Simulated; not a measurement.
Reactions of BFH₃N, SMILES `NBF`.

Gas-phase electronic energies from the program, PBE0-D4/def2-TZVP geometries. CBS: MP2 limit from def2 TZ/QZ plus the TZ coupled-cluster correction, frozen cores. This one scheme is used for every species. DFT in def2-TZVPP. No spin–orbit coupling; open shells (•) take unrestricted orbitals. For Ge outer-core shells are correlated without core-valence functions, which leaves a few kJ/mol of doubt a bond. Scalar relativity is left out up to krypton. One conformer a species, not always the lowest. Close contacts that the SMILES don't draw, and that count in the energies: F···Al 2.04 Å in `[OH][AlH][S]BF`.

```
                                        reaction  B2PLYP (eV)  PBE0-D4 (eV)  ωB97X-V (eV)  MP2/CBS(def2) (eV)
                `NBF` + `[OH]`• → `N[B]F`• + H₂O        -0.47         -0.53         -0.39               -0.80
              `NBF` + GeH₄ → `N[BH][GeH3]` + H–F         1.55          1.41          1.51                1.38
 `NBF` + `[SiH3][SiH3]` → `NB[SiH2][SiH3]` + H–F         1.62          1.43          1.56                1.48
       `NBF` + `OC(F)(F)F` → `FBOC(F)(F)F` + NH₃         0.07          0.11          0.06                0.05
`NBF` + `[OH][AlH][SH]` → `[OH][AlH][S]BF` + NH₃         0.53          0.46          0.47                0.37
         `NBF` + `O[SiH2]F` → `NBO[SiH2]F` + H–F         0.22          0.18          0.21                0.12
               `NBF` + `N=CO` → `O/C=N/BF` + NH₃         0.44          0.42          0.46                0.44
```

**Question.** Give the CCSD(T)/CBS values in the same order. (Estimate.)

**Answer.** Computed: -0.54, 1.38, 1.47, 0.04, 0.41, 0.14, 0.46 eV.

Largest T1 diagnostic: 0.015, for `O/C=N/BF`.

Wall-clock times of runs on species here (2 to 12 atoms): PBE0-D4/def2-TZVPP single point (18 runs), 0.15 to 4.5 s each; wB97X-V/def2-TZVPP single point (18 runs), 0.4 to 12 s each; PBE0-D4/def2-TZVP relaxation (18 runs), 0.76 to 62 s each; CCSD(T)/def2-TZVPP single point (18 runs), 0.25 s to 2.4 min each; PBE0-D4/def2-TZVP vibrational analysis (16 runs), 0.8 s to 2.9 min each. They ran on 2 to 4 threads of various AMD EPYC, Arm Neoverse and Intel Xeon processors (where recorded). Some hosts were shared, and the program was a development build.
